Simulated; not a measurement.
Reactions of `[SiH3][Si]1(Cl)C=C1`.

Program: an electronic-structure code. Geometries: PBE0-D4/def2-TZVP. ΔE: electronic, gas phase. CBS: MP2 limit from def2 TZ/QZ plus the TZ coupled-cluster correction, frozen cores. This one scheme is used for every species. DFT in def2-TZVPP. For Ge outer-core shells are correlated without core-valence functions, which leaves a few kJ/mol of doubt a bond. Scalar relativity is left out up to krypton. Each species was taken in one conformer, which may not be the lowest.

```json
{"reaction": "`[SiH3][Si]1(Cl)C=C1` + `N[SiH3]` → `[SiH3]N[SiH3]` + `Cl[SiH]1C=C1`", "CCSD(T)/CBS(def2) (kcal/mol)": "?"}
{"reaction": "`[SiH3][Si]1(Cl)C=C1` + `O[Si](Cl)(Cl)Cl` → `[SiH3]O[Si](Cl)(Cl)Cl` + `Cl[SiH]1C=C1`", "CCSD(T)/CBS(def2) (kcal/mol)": "-23.3"}
{"reaction": "`[SiH3][Si]1(Cl)C=C1` + `[SiH3]C1=CN1` → `[SiH3]C1=CN1[SiH3]` + `Cl[SiH]1C=C1`", "CCSD(T)/CBS(def2) (kcal/mol)": "-4.0"}
{"reaction": "`[SiH3][Si]1(Cl)C=C1` + `[NH2][Al]([OH])[SH]` → `[NH2][Al]([SH])[O][SiH3]` + `Cl[SiH]1C=C1`", "CCSD(T)/CBS(def2) (kcal/mol)": "-24.8"}
{"reaction": "`[SiH3][Si]1(Cl)C=C1` + `C=CNC` → `Cl[SiH]1C=C1` + `C=CN(C)[SiH3]`", "CCSD(T)/CBS(def2) (kcal/mol)": "-11.4"}
{"reaction": "`[SiH3][Si]1(Cl)C=C1` + `COBF` → `FBOC[SiH3]` + `Cl[SiH]1C=C1`", "CCSD(T)/CBS(def2) (kcal/mol)": "?"}
{"reaction": "`[SiH3][Si]1(Cl)C=C1` + `[OH][Ge][O][SiH3]` → `[SiH3][O][Ge][O][SiH3]` + `Cl[SiH]1C=C1`", "CCSD(T)/CBS(def2) (kcal/mol)": "-21.4"}
```

Task: Fill in the missing values. (An estimate is asked.)

Result: the program gave: `[SiH3][Si]1(Cl)C=C1` + `N[SiH3]` → `[SiH3]N[SiH3]` + `Cl[SiH]1C=C1`: -11.1 kcal/mol; `[SiH3][Si]1(Cl)C=C1` + `COBF` → `FBOC[SiH3]` + `Cl[SiH]1C=C1`: +6.2 kcal/mol.

Largest T1 diagnostic: 0.015, for `[OH][Ge][O][SiH3]`.

Wall-clock times of runs on species here (6 to 14 atoms): PBE0-D4/def2-TZVPP single point (16 runs), 0.6 to 6 s each on 2 to 4 threads, plus one NVIDIA H100 GPU for 2 of the runs; PBE0-D4/def2-TZVP vibrational analysis (13 runs), 15 s to 3.8 min each on 2 to 4 threads, plus one NVIDIA H100 GPU for one of the runs. They ran on various AMD EPYC, Arm Neoverse and Intel Xeon processors (where recorded). Some hosts and some GPUs were shared, and the program was a development build.
